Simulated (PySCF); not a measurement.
**TiGeH6O3**

TiGeH6O3 is a small molecule, neutral, singlet. The structure, one conformer, was relaxed in the gas phase by PBE0-D3(BJ)/def2-SVP. No frequency run checks that it is a minimum.

SMILES: [OH][Ti]([OH])([OH])[GeH3]

Coordinates in Å:
```
O1      0.569   -1.065    1.724
Ti2     0.702    0.188    0.506
O3      0.307    1.819    1.009
O4      1.992    0.016   -0.667
Ge5    -1.352   -0.371   -0.975
H6      0.504   -1.745    2.395
H7      0.104    2.710    1.297
H8      2.688   -0.079   -1.318
H9     -1.494    0.584   -2.188
H10    -2.694   -0.284   -0.205
H11    -1.294   -1.802   -1.568
```

Shieldings: GIAO PBE0/pcSseg-1. Shifts are against computed references at the same level: H TMS (σ 31.27 ppm). Core levels by delta-SCF with SCAN, pcX-2 on the ionised atom and pcseg-1 elsewhere, spin-free X2C; from the vacuum level, for chosen atoms.

Problem. Give the shieldings and core levels atom by atom.

Solution. 
```json
{"atoms": "O1 O3 O4", "bonded to": "1 Ti + 1 H", "σ (ppm)": "53.5", "δ (ppm)": "-", "core level (eV)": "1s 537.81"}
{"atoms": "Ti2", "bonded to": "1 Ge + 3 O", "σ (ppm)": "-381.0", "δ (ppm)": "-", "core level (eV)": "-"}
{"atoms": "Ge5", "bonded to": "1 Ti + 3 H", "σ (ppm)": "1638.5", "δ (ppm)": "-", "core level (eV)": "-"}
{"atoms": "H6 H7 H8", "bonded to": "1 O", "σ (ppm)": "27.81", "δ (ppm)": "3.46", "core level (eV)": "-"}
{"atoms": "H9 H10 H11", "bonded to": "1 Ge", "σ (ppm)": "27.88", "δ (ppm)": "3.38", "core level (eV)": "-"}
```

Values are those of this one static structure, with the three H of a rotating XH3 group averaged; atoms that internal rotation interchanges would show their mean in an NMR spectrum.

Problem. By CAM-B3LYP/def2-SVPD (TDDFT singlets, Tamm-Dancoff triplets, ionisation by delta-SCF), where does absorption start, and what does vertical ionisation take?

Solution. The lowest singlet lies at 3.41 eV (f 0.004), the strongest of the first 6 at 5.55 eV (f 0.518), the lowest triplet at 2.99 eV; vertical ionisation takes 8.80 eV.

Shieldings and excitations lack spin-orbit coupling, which matters at and next to atoms heavier than Zn.

The 3 runs behind this took 3.4 min in all, one thread each of Arm Neoverse N1 on a shared host, launched as `OMP_NUM_THREADS=1 python cluster_run.py task.json out`.
